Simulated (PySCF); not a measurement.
## Substituent chemical shifts

Parent skeleton `[F:1][CH2:2][SiH2:3][NH:4][SiH2:5][F:6]`; one hydrogen on atom 5 is replaced by X. Hydrogens on one atom are averaged.

- GFN2-xTB structure
- σ from GIAO-PBE0/pcSseg-1
- code: PySCF
- in vacuum, no relativistic terms, a single conformation, equivalent nuclei averaged

Chemical shifts δ = σref − σ; 19F vs CFCl3; TMS for 13C, 29Si, 1H; 15N vs NH3, all at this level.

Parent (X = H): F1 -306.5, C2 80.0, Si3 -39.7, N4 11.8, Si5 -10.4, F6 -195.7, H(C2) 5.07, H(Si3) 4.97, H(Si5) 5.26 ppm. Effects are Δδ = δ(X) − δ(H), positive for deshielding.

Known members:
```tsv
X	F1	C2	Si3	N4	Si5	F6	H(C2)	H(Si3)	H(Si5)
NH2	-3.3	+0.3	-3.4	+21.4	-19.8	+47.1	-0.14	-0.08	-0.24
NHCH3	-5.5	-0.6	-3.0	+4.3	-20.0	+17.8	-0.14	-0.03	-0.01
CF3	-3.4	-2.0	+6.0	+9.2	-18.6	+18.8	+0.20	+0.07	-0.27
```

Four more derivatives gave (Δδ, ppm):
| compound | F1 | C2 | Si3 | N4 | Si5 | F6 | H(C2) | H(Si3) | H(Si5) |
| --- | --- | --- | --- | --- | --- | --- | --- | --- | --- |
| 1 | +0.1 | -2.3 | +3.5 | +14.0 | +9.2 | +12.6 | +0.12 | -0.02 | -0.14 |
| 2 | +3.0 | -3.2 | +1.4 | +23.0 | -20.4 | +49.9 | -0.02 | -0.07 | -0.24 |
| 3 | -2.1 | -1.6 | +4.5 | +14.0 | -2.1 | +29.1 | +0.18 | +0.07 | +0.03 |
| 4 | -4.1 | -0.6 | -2.1 | +7.7 | -25.5 | +14.2 | -0.08 | -0.02 | -0.06 |

**Question.** Their substituents are CH2CN, NHSiH3, iPr, propynyl. Which is which?

**Answer.** 1: X = iPr (CC(C)[Si@H](F)N[SiH2]CF); 2: X = NHSiH3 (FC[SiH2]N[Si@H](F)N[SiH3]); 3: X = CH2CN (N#CC[Si@H](F)N[SiH2]CF); 4: X = propynyl (CC#C[Si@H](F)N[SiH2]CF).

Unscaled 19F shifts against computed CFCl3 carry errors that often reach 10 to 50 ppm. Experimental scales use liquid or dissolved standards, which lie at an offset from isolated NH3 (liquid NH3: subtract about 20 ppm).

Cost: 8 timed runs behind this (PBE0/pcSseg-1 NMR shielding; inputs of 13 to 22 atoms) took 40 to 93 s of wall time each (median 70 s), on one thread of Arm Neoverse N1. The hosts were shared with other jobs.
